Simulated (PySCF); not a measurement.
**Distorted geometries of Er(HCS2)3**

Er(HCS2)3 (singlet in the valence; each metal's 4f electrons, 11 of them, lie in its core potential, out of spins and levels). PySCF 2.14.0, RKS TPSS, Er lcecp-1-SVP with ECP57, S def2-SVP, C def2-SVP, H def2-SVP; non-relativistic Hamiltonian with scalar-relativistic core potentials where named; density fitting; no spin-orbit coupling. Relaxed geometry:

```xyz
13

Er    0.0000    0.0000    0.0000
S     2.3223   -0.6425    1.3851
S     2.3223    0.6425   -1.3851
C     3.0709    0.0000    0.0000
H     4.1749    0.0000    0.0000
S    -0.6048    2.3324    1.3851
S    -1.7175    1.6899   -1.3851
C    -1.5355    2.6595    0.0000
H    -2.0875    3.6156    0.0000
S    -1.7175   -1.6899    1.3851
S    -0.6047   -2.3324   -1.3851
C    -1.5354   -2.6595    0.0000
H    -2.0874   -3.6156    0.0000
```

Q: Order these distorted geometries by energy above the relaxed one, lowest first.
A.
```xyz
13

Er    0.0575   -0.0347    0.0473
S     2.1529   -0.7440    1.3650
S     2.3173    0.6074   -1.2740
C     3.1967   -0.0255    0.2544
H     4.1241    0.0823   -0.0018
S    -0.6144    2.4301    1.4019
S    -1.6157    1.7301   -1.4617
C    -1.6397    2.6652   -0.1248
H    -2.0372    3.6896   -0.0291
S    -1.5444   -1.6805    1.2786
S    -0.7034   -2.3205   -1.3501
C    -1.5274   -2.7162   -0.1521
H    -2.1661   -3.6834    0.0465
```
B.
```xyz
13

Er    0.0541   -0.1795    0.2497
S     2.3821   -0.7220    1.1955
S     2.5454    0.4931   -1.7222
C     3.0212   -0.0567   -0.1296
H     4.3482    0.1043    0.0355
S    -0.8236    2.5828    1.4644
S    -1.6937    1.8961   -1.1527
C    -1.7128    2.6310   -0.2272
H    -2.2244    3.7757   -0.0967
S    -1.6331   -1.8630    1.5439
S    -0.8485   -2.3252   -1.2917
C    -1.4562   -2.6503   -0.0011
H    -1.9586   -3.6863    0.1322
```
C.
```xyz
13

Er    0.0143    0.0177    0.0099
S     2.3311   -0.6446    1.4659
S     2.3279    0.6291   -1.3456
C     2.9986   -0.0024   -0.0428
H     4.1498   -0.0125   -0.0011
S    -0.5979    2.3359    1.3512
S    -1.7318    1.6870   -1.4278
C    -1.5562    2.6655    0.0154
H    -2.0363    3.6560   -0.0075
S    -1.7255   -1.6894    1.3174
S    -0.6415   -2.2913   -1.3872
C    -1.5014   -2.7025    0.0357
H    -2.0310   -3.6486    0.0164
```

A: C (0.42 eV), A (2.76 eV), B (13.55 eV).

Q: Which forces (eV/Å) act in the one that lies 13.55 eV up?

A: 
```
Er   -1.12   1.88  -0.05
S    -0.77  -1.47   2.59
S    -0.82  -0.89   2.34
C     5.78   2.30  -3.45
H    -3.66  -0.40  -0.53
S     0.05  -1.51  -1.29
S     0.73 -39.51 -49.70
C    -1.05  42.17  50.88
H     0.75  -2.48  -0.54
S     0.43   0.74  -0.12
S     5.10   3.09 -10.44
C    -5.93  -4.98  10.67
H     0.51   1.06  -0.36
```
Forces carry noise of the integration grid, about 0.01 to 0.03 eV/Å.

No frequency check is given that shows the relaxed geometry to be a minimum. An lcecp potential fixes the number of 4f electrons, so in runs with it no electron can move into or out of that shell.

Cost: 4 timed runs behind this (inputs of 13 atoms) needed 21 s to 3 min of wall time each, on 4 threads of Intel Xeon Platinum 8375C (Ice Lake). The hosts were shared with other jobs.
